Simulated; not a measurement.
Reactions of `NB[Se][SiH3]`.

Program: an electronic-structure code. Geometries: PBE0-D4/def2-TZVP. ΔE: electronic, gas phase. CCSD(T)/CBS is the MP2 limit (def2-TZVPP, def2-QZVPP) plus CCSD(T) − MP2 in def2-TZVPP, frozen cores. This one scheme is used for every species. Functionals use def2-TZVPP. For As, Br, Ga, Se outer-core shells are correlated without core-valence functions, which leaves a few kJ/mol of doubt a bond. Scalar relativity is left out up to krypton. Each species was taken in one conformer, which may not be the lowest.

```csv
reaction,ωB97X-V (kJ/mol),MP2/CBS(def2) (kJ/mol),CCSD/CBS(def2) (kJ/mol)
`NB[Se][SiH3]` + `OCF` → `NBOCF` + `[SiH3][SeH]`,-56,-44,-54
`NB[Se][SiH3]` + arsine → `[SiH3][AsH2]` + `NB[SeH]`,28,33,29
`NB[Se][SiH3]` + silanol → `O[SiH2][Se][SiH3]` + `BN`,-18,-19,-18
`NB[Se][SiH3]` + `NC=O` → `NBNC=O` + `[SiH3][SeH]`,-20,-11,-21
`NB[Se][SiH3]` + `[Cl][GaH][Br]` → `[SiH3][Se][GaH][Cl]` + `NBBr`,-3,-10,-8
```

(1) Give the CCSD(T)/CBS values in the same order. (Estimate.)

Largest T1 diagnostic: 0.016, for `NC=O`.

## Answers

(1) The program gave: -50, 30, -18, -17, -8 kJ/mol.

Wall-clock times of runs on species here: CCSD(T)/def2-QZVPP single point (2 runs), 18 s to 2.5 min each. They ran on 2 threads (processor not recorded). Development build of the program.
